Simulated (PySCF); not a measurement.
Static polarisabilities and like-pair C6 coefficients by linear response at B3LYP/def2-SVPD (PySCF, frozen core in the response, non-relativistic, gas phase), PBE0-D3(BJ)/def2-SVP geometries, one conformer each; atomic units unless stated. Spin–orbit coupling is left out although an atom past zinc is present.

```json
{"label": "P", "species": "`COBSC`", "α": "67.0", "C6": "1748"}
{"label": "Q", "species": "`C#CC1=CC=CN=C1`", "α": "89.7", "C6": "2753"}
{"label": "R", "species": "`C#C/C=C(/C#N)C=C`", "α": "99.6", "C6": "3040"}
{"label": "S", "species": "`FC/C=C\\C(Cl)Cl`", "α": "78.7", "C6": "2572"}
{"label": "T", "species": "`F[C@@H]1C[C@H]1C(Cl)Cl`", "α": "76.3", "C6": "2513"}
{"label": "U", "species": "`[SiH3]C#[C][GeH2][CH2]Cl`", "α": "113.1", "C6": "4230"}
```

**Question.** Estimate the unlike-pair coefficients by the rule C6(AB) = 2·C6(AA)·C6(BB) / [C6(AA)·αB/αA + C6(BB)·αA/αB], and compare with the geometric mean, for PR, PU, QS, QU, RT, RU, SU and TU.

**Answer.** 
```json
{"pair": "PR", "combination rule": "2288", "geometric mean": "2305", "ratio": "0.993"}
{"pair": "PU", "combination rule": "2710", "geometric mean": "2719", "ratio": "0.997"}
{"pair": "QS", "combination rule": "2649", "geometric mean": "2661", "ratio": "0.995"}
{"pair": "QU", "combination rule": "3412", "geometric mean": "3413", "ratio": "1.000"}
{"pair": "RT", "combination rule": "2724", "geometric mean": "2764", "ratio": "0.986"}
{"pair": "RU", "combination rule": "3583", "geometric mean": "3586", "ratio": "0.999"}
{"pair": "SU", "combination rule": "3277", "geometric mean": "3298", "ratio": "0.994"}
{"pair": "TU", "combination rule": "3231", "geometric mean": "3260", "ratio": "0.991"}
```

The rule is exact for one-pole polarisabilities and never exceeds the geometric mean; the two meet where both partners have the same effective excitation energy. These unlike-pair values are estimates, not computed integrals.

Run times: 6 timed runs behind this (TDDFT B3LYP/def2-SVPD; inputs of 12 to 13 atoms) needed 25 to 88 s of wall time each (median 66 s), on one thread of Arm Neoverse N1 or Arm Neoverse V2 (where recorded). Some hosts were shared, so the times are rough.
